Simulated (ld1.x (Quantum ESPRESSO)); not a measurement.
# How hard is this Np (Z = 93) TM potential?

neptunium, norm-conserving Troullier–Martins (Kleinman–Bylander form), made with ld1.x (Quantum ESPRESSO) 7.5 (PBE, scalar-relativistic). Core [Xe] 4f14 5d10, reference 5f4 6s2 6p6 6d1 7s0 7p0 (charge +2). Waves: 6s (bound): rc 2.20 bohr; 6d (bound): rc 3.10 bohr; 5f (bound): rc 1.20 bohr; 6p (bound): rc 3.05 bohr. Local part: the p channel. Core correction: none.

The pseudo-atom Hamiltonian at the reference potential is diagonalised in spherical Bessel functions j_l(qr) that vanish at 20 bohr, with q² up to the cutoff. All-electron valence levels (Ry): 6s -4.6509, 7s -1.1149, 6d -1.0519, 5f -1.2866, 6p -2.7382, 7p -0.7520.

Question: How do the lowest levels (Ry) of each channel move with the cutoff, and are there ghosts?

Answer:

```csv
cutoff (Ry),s #1,s #2,s #3,d #1,f #1,p #1,p #2,Σ f·Δε (mRy)
8,-4.5634,-1.4866,-0.6035,-1.0440,-0.3775,-2.7247,-0.7734,3900.6
12,-4.6139,-1.5822,-0.6653,-1.0517,-0.3898,-2.7378,-0.7890,3663.6
21,-4.6444,-1.6018,-0.6857,-1.0519,-0.4032,-2.7382,-0.7899,3546.5
30,-4.6476,-1.6042,-0.6876,-1.0519,-0.4304,-2.7382,-0.7900,3431.3
40,-4.6507,-1.6059,-0.6890,-1.0519,-0.5080,-2.7382,-0.7900,3114.7
50,-4.6508,-1.6060,-0.6890,-1.0519,-0.7049,-2.7382,-0.7900,2327.0
70,-4.6509,-1.6061,-0.6891,-1.0519,-1.0707,-2.7382,-0.7900,863.2
90,-4.6509,-1.6061,-0.6891,-1.0519,-1.2273,-2.7382,-0.7900,237.1
110,-4.6509,-1.6061,-0.6891,-1.0519,-1.2758,-2.7382,-0.7900,42.9
160,-4.6509,-1.6061,-0.6891,-1.0519,-1.2865,-2.7382,-0.7900,0.3
200,-4.6509,-1.6061,-0.6891,-1.0519,-1.2865,-2.7382,-0.7900,0.2
400,-4.6509,-1.6061,-0.6891,-1.0519,-1.2866,-2.7382,-0.7900,0.0
```

Result: ghost states, extra bound levels that the all-electron valence spectrum of the same l lacks: s at -21.9 eV, p at -10.7 eV (a true bound ghost makes a file unfit for plane-wave use); 10 mRy is reached at 140 Ry and 1 mRy at 160 Ry.

6 of 7 tests not solved or not reliable.

Run time: the run behind this needed 2.8 s on one thread (processor not recorded).
